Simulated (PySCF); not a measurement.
Open-shell species derived from `C1CCCNCC1`. All by UKS B3LYP (pcH-1 on C H N) in PySCF, non-relativistic with spin–orbit coupling as a perturbation, on GFN2-xTB geometries; isolated species, one conformer each; SCF stability not tested; the geometry of C1CCC[N]CC1 has an imaginary frequency at that level. Couplings are magnitudes for isotopes of over 50 % abundance, averaged over nuclei equivalent by connectivity (but not across a short bond from an atom whose three angles sum to over 350°); populations are Mulliken's. A GFN2-xTB geometry isn't a minimum of the functional, and hyperfine couplings can be far from their values at a DFT geometry, by a factor of two or more for some ions and for spin on atoms past the first row.

```
                                    species                change   ⟨S²⟩      g1      g2      g3           largest spin population on                                                           largest couplings
                               [CH]1CCCCCN1  H removed from sp3 C  0.753  2.0021  2.0027  2.0033   carbon bonded to C, N and H (0.83)   2 × 1H 40 MHz, 1 × 1H 28 MHz, 1 × 1H 13 MHz, 2 × 1H 12 MHz, and 1 smaller
                               [CH]1CCCCNC1  H removed from sp3 C  0.754  2.0022  2.0024  2.0028    carbon bonded to 2 C and H (1.00)  2 × 1H 97 MHz, 1 × 1H 60 MHz, 2 × 1H 24 MHz, 1 × 14N 10 MHz, and 2 smaller
                                C1CCC[N]CC1      H removed from N  0.754  2.0022  2.0040  2.0077        nitrogen bonded to 2 C (0.89)                                              4 × 1H 107 MHz, 1 × 14N 34 MHz
C1CCC[NH+]CC1 (charge +1 and doublet state)      electron removed  0.754  2.0021  2.0037  2.0042  nitrogen bonded to 2 C and H (0.74)  4 × 1H 50 MHz, 1 × 1H 50 MHz, 1 × 14N 39 MHz, 4 × 1H 15 MHz, and 1 smaller
```

(1) Predict the same entries for `[CH]1CCCNCC1` [radical] (H removed from sp3 C).

(2) How many first-order lines does each doublet give under fast tumbling, over what width, and where is its centre at 9.5 GHz?

Answers

(1) ⟨S²⟩: 0.754; g1: 2.0022; g2: 2.0027; g3: 2.0029; largest spin population on: carbon bonded to 2 C and H (1.02); largest couplings: 2 × 1H 92 MHz, 1 × 1H 61 MHz, 2 × 1H 36 MHz, 2 × 1H 6 MHz, and 1 smaller. The largest Mulliken spin populations are on C1 (+1.02), C7 (-0.09) and C2 (-0.08). C1 is the only atom above +0.15. The angles at C1 add up to 359.2°, so it is planar; its axial dipolar tensor and the negative coupling of its proton fit spin in a p orbital normal to that plane. (Numbering: [CH:1]1[CH2:2][CH2:3][CH2:4][NH:5][CH2:6][CH2:7]1 (hydrogens: H8 on C1; H9, H10 on C2; H11, H12 on C3; H13, H14 on C4; H15 on N5; H16, H17 on C6; H18, H19 on C7).)

(2) 
```csv
species,lines,width (mT),centre (mT)
[CH]1CCCNCC1,162,11.8,338.94
[CH]1CCCCCN1,108,6.0,338.91
[CH]1CCCCNC1,324,12.0,338.96
C1CCC[N]CC1,15,17.7,338.60
C1CCC[NH+]CC1 (charge +1 and doublet state),750,14.8,338.81
```

Splittings under 0.05 mT aren't counted.

Means can hide wide spreads in the frozen geometry: C1CCC[N]CC1, 4 × 1H from 18 to 186 MHz (mean 107); C1CCC[NH+]CC1 (charge +1 and doublet state), 4 × 1H from 4 to 109 MHz (mean 50); [CH]1CCCNCC1, 2 × 1H from 49 to 134 MHz (mean 92); [CH]1CCCCCN1, 2 × 1H from 2 to 78 MHz (mean 40); [CH]1CCCCNC1, 2 × 1H from 60 to 134 MHz (mean 97).

Timing: 5 timed runs behind this (inputs of 19 to 20 atoms) took 64 s to 2 min of wall time each (median 74 s), on one thread of various AMD EPYC, Arm Neoverse and Intel Xeon processors. The hosts were shared, so the times are rough.
